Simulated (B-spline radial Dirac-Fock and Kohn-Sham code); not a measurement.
# Two-hole binding energies of Fm⁴⁶⁺

System: Fm⁴⁶⁺ in the configuration [Kr] 4d10 4f8.

The computed values come from a radial finite-basis atomic code: multi-electron Dirac-Fock with separately optimised hole states, Breit and Lamb-shift corrections added in first order. U is the two-hole binding energy less the two single-hole energies, the effective repulsion of the holes after relaxation. Each two-hole energy is an average over J within one jj subconfiguration.

| holes | E(a) (eV) | E(b) (eV) | E(ab) (eV) | U (eV) |
| --- | --- | --- | --- | --- |
| 1s⁻² | 143934.1 | 143934.1 | 290315.3 | 2447.1 |
| 1s⁻¹ 3p1/2⁻¹ | 143934.1 | 8741.3 | 152955.0 | 279.7 |
| 1s⁻¹ 3d5/2⁻¹ | 143934.1 | 6445.2 | 150579.5 | 200.2 |
| 2s⁻¹ 2p1/2⁻¹ | 29579.7 | 28639.9 | 58638.9 | 419.3 |
| 2p3/2⁻² | 22861.1 | 22861.1 | 46121.6 | 399.4 |
| 2s⁻¹ 3p3/2⁻¹ | 29579.7 | 7356.5 | ? | ? |
| 2s⁻¹ 3d3/2⁻¹ | 29579.7 | 6709.0 | 36495.7 | 207.0 |
| 2s⁻¹ 3d5/2⁻¹ | 29579.7 | 6445.2 | 36221.4 | 196.5 |
| 2p1/2⁻¹ 3p3/2⁻¹ | 28639.9 | 7356.5 | 36191.8 | 195.3 |
| 2p1/2⁻¹ 3d5/2⁻¹ | 28639.9 | 6445.2 | 35285.9 | 200.7 |
| 3d3/2⁻² | 6709.0 | 6709.0 | 13581.8 | 163.9 |
| 3d5/2⁻² | 6445.2 | 6445.2 | 13048.3 | 157.8 |
| 4d3/2⁻² | 2847.2 | 2847.2 | 5770.3 | 76.0 |
| 4d5/2⁻² | 2771.0 | 2771.0 | 5616.3 | 74.4 |

Question: Give the missing two-hole energy and U.

Answer: E(ab) = 37122.6 eV and U = 186.4 eV.
